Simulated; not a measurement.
A set of 12 reactions (carbene extrusion), with CCSD(T)/CBS values in kJ/mol:

| reaction | ΔE |
| --- | --- |
| `CO[SiH2]CCl` → `[CH2]` (triplet) + `O[SiH2]CCl` | 377.0 |
| `[CH3][Ga]([CH3])[SiH3]` → `[CH2]` (triplet) + `[CH3][GaH][SiH3]` | 472.9 |
| `COC(Cl)Cl` → `[CH2]` (triplet) + `OC(Cl)Cl` | 386.4 |
| `C[Si]1(O)C=C1` → `[CH2]` (triplet) + `O[SiH]1C=C1` | 484.6 |
| `C[SiH2]CCl` → `C[SiH2]Cl` + `[CH2]` (triplet) | 302.7 |
| `CO[SiH2]CCl` → `CO[SiH2]Cl` + `[CH2]` (triplet) | 295.9 |
| `C=C[CH2][AlH][CH3]` → `C=[CH][AlH][CH3]` + `[CH2]` (triplet) | 447.3 |
| `COC(C)N` → `[CH2]` (triplet) + `COCN` | 451.6 |
| `[NH2][AlH][O]CF` → `[CH]F` + `[NH2][AlH][OH]` | 356.0 |
| `CCSC(C)(C)C` → `CSC(C)(C)C` + `[CH2]` (triplet) | 437.5 |
| `C=[CH][Al]([CH3])[OH]` → `[CH2]` (triplet) + `C=[CH][AlH][OH]` | 482.1 |
| `C/C=N\[SiH2]C` → `C/C=N\[SiH3]` + `[CH2]` (triplet) | 482.5 |

Calculated with an electronic-structure code (gas phase, PBE0-D4/def2-TZVP geometries, no zero-point term in ΔE). CCSD(T)/CBS adds triple-zeta CCSD(T) − MP2 to the extrapolated MP2 energy (def2 sets, frozen cores). This one scheme is used for every species. Double bonds are as drawn, so ΔE can hold a change between cis and trans. Functionals use def2-TZVPP. B3LYP here is the variant with VWN-RPA as its local correlation; programs differ in this. Triplets are unrestricted, without spin–orbit coupling. For Ga outer-core shells are correlated without core-valence functions, which leaves a few kJ/mol of doubt a bond. Scalar relativity is left out up to krypton. One conformer a species, not always the lowest.

(1) Give the mean, mean absolute and largest difference (level minus CCSD(T)/CBS, kJ/mol) for: r2SCAN-D4, PBE0-D4, ωB97X-V, ωB97M-V, r2SCAN, B3LYP, HF/def2-TZVPP, MP2/def2-TZVPP, SCS-MP2/def2-TZVPP, CCSD/def2-TZVPP, CCSD(T)/def2-TZVPP, MP2/def2-QZVPP, HF/CBS(def2), MP2/CBS(def2). (Estimate.)

The largest T1 diagnostic in the set is 0.018, for `[CH]F` (customary mark 0.02).

CCSD(T)/CBS is a level of theory with its own doubt, and the functionals carry their triple-zeta basis error, so these figures describe this set and don't rank the functionals.

Answers

(1) The program gave:
```tsv
level	mean	mean absolute	largest
r2SCAN-D4	-16.7	21.3	27.8
PBE0-D4	1.1	5.9	28.9
ωB97X-V	10.7	10.7	16.6
ωB97M-V	3.1	3.4	8.4
r2SCAN	-18.6	23.0	-27.2
B3LYP	-16.5	16.5	-22.0
HF/def2-TZVPP	-142.6	142.6	-176.4
MP2/def2-TZVPP	3.2	4.4	20.6
SCS-MP2/def2-TZVPP	1.5	1.9	6.3
CCSD/def2-TZVPP	-21.8	21.8	-28.4
CCSD(T)/def2-TZVPP	-10.4	10.4	-12.7
MP2/def2-QZVPP	9.2	9.2	21.7
HF/CBS(def2)	-142.7	142.7	-176.3
MP2/CBS(def2)	13.7	13.7	23.0
```

Wall times of runs on species here (3 to 21 atoms): PBE0-D4/def2-TZVPP single point (25 runs), 0.5 to 12 s each on 2 to 4 threads, plus one NVIDIA H100 GPU for 2 of the runs; CCSD(T)/def2-QZVPP single point (4 runs), 4.5 to 47 s each on 2 threads, plus one NVIDIA H100 GPU for 2 of the runs; MP2/def2-QZVPP single point (21 runs), 9.5 to 55 s each on 2 to 4 threads, plus one NVIDIA H100 GPU for 2 of the runs; PBE0-D4/def2-TZVP vibrational analysis (22 runs), 1.9 s to 6.6 min each on 2 to 4 threads. They ran on various AMD EPYC, Arm Neoverse and Intel Xeon processors (where recorded). Some hosts and some GPUs were shared, and the program was a development build.
